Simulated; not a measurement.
Cf I, 98 electrons, occupied as [Rn] 5f10 7s2 (the NIST ground configuration).

All-electron calculation, Dirac Kohn-Sham, PBE, spin-unpolarised, spherical densities, finite nucleus; open shells fill j = l - 1/2 first; Fermi nuclear charge, rms radius 5.84 fm (estimated from 0.836 A^(1/3) + 0.57 fm). Program: a radial shooting solver on a logarithmic mesh with Libxc functionals.

Energy parts (hartree):
part                       energy
total                 -33075.6518
kinetic                41981.7625
electron-nucleus      -86749.2489
Hartree                12231.1303
exchange-correlation    -539.2957

Orbitals (lengths in bohr, moments of r in powers of bohr; r(90%) holds 90 % of the orbital's charge):
| orbital | occ. | eigenvalue (hartree) | r(90%) |
|---|---|---|---|
| 1s1/2 | 2 | -4965.065 | 0.0231 |
| 2s1/2 | 2 | -950.2615 | 0.0814 |
| 2p1/2 | 2 | -919.6428 | 0.0700 |
| 2p3/2 | 4 | -726.1279 | 0.0848 |
| 3s1/2 | 2 | -244.6063 | 0.198 |
| 3p1/2 | 2 | -230.3252 | 0.190 |
| 3p3/2 | 4 | -185.0025 | 0.217 |
| 3d3/2 | 4 | -162.3944 | 0.193 |
| 3d5/2 | 6 | -153.5516 | 0.201 |
| 4s1/2 | 2 | -64.51384 | 0.414 |
| 4p1/2 | 2 | -57.88967 | 0.414 |
| 4p3/2 | 4 | -45.70131 | 0.467 |
| 4d3/2 | 4 | -35.18946 | 0.471 |
| 4d5/2 | 6 | -33.00158 | 0.486 |
| 4f5/2 | 6 | -19.15340 | 0.482 |
| 4f7/2 | 8 | -18.55383 | 0.489 |
| 5s1/2 | 2 | -14.65757 | 0.832 |
| 5p1/2 | 2 | -11.95334 | 0.866 |
| 5p3/2 | 4 | -8.85899 | 0.980 |
| 5d3/2 | 4 | -4.88957 | 1.10 |
| 5d5/2 | 6 | -4.42984 | 1.14 |
| 5f5/2 | 6 | -0.17217 | 1.93 |
| 5f7/2 | 4 | -0.11325 | 2.04 |
| 6s1/2 | 2 | -2.04452 | 1.86 |
| 6p1/2 | 2 | -1.25069 | 2.12 |
| 6p3/2 | 4 | -0.77848 | 2.55 |
| 7s1/2 | 2 | -0.14605 | 5.87 |

The highest occupied level is 5f7/2 at -3.082 eV. Summed over all electrons, <r^2> = 91.24 bohr^2, which gives a Langevin (diamagnetic) susceptibility term of -72.3 x 10^-6 cm^3/mol.

Run on one thread of a shared host, so times are rough (Arm Neoverse V2): 0.2 s of CPU time, 0.2 s wall, 16 iterations on 2440 mesh points.
